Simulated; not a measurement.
Harmonic frequencies (cm⁻¹) at PBE0-D4/def2-TZVP from the program: 124, 231, 269, 295, 358, 438, 494, 565, 627, 656, 767, 793, 838, 898, 943, 1012, 1098, 1172, 1406, 2264, 2293, 2432, 3128, 3214.

Each molecule was computed in one conformer, which needn't be the lowest.

(1) Which molecule is it?
A. `FC1([SeH])C[SiH2]1`
B. `FC1CO[SiH2]1`
C. `[NH2][Al]([OH])[SiH3]`
D. `B[N]1C[NH][Zn]1`

## Answers

(1) A.

Wall-clock times of runs on species here: PBE0-D4/def2-TZVP vibrational analysis (4 runs), 61 s to 3.4 min each. They ran on 2 to 4 threads of various Arm Neoverse and Intel Xeon processors (where recorded). Some shared hosts; development build.
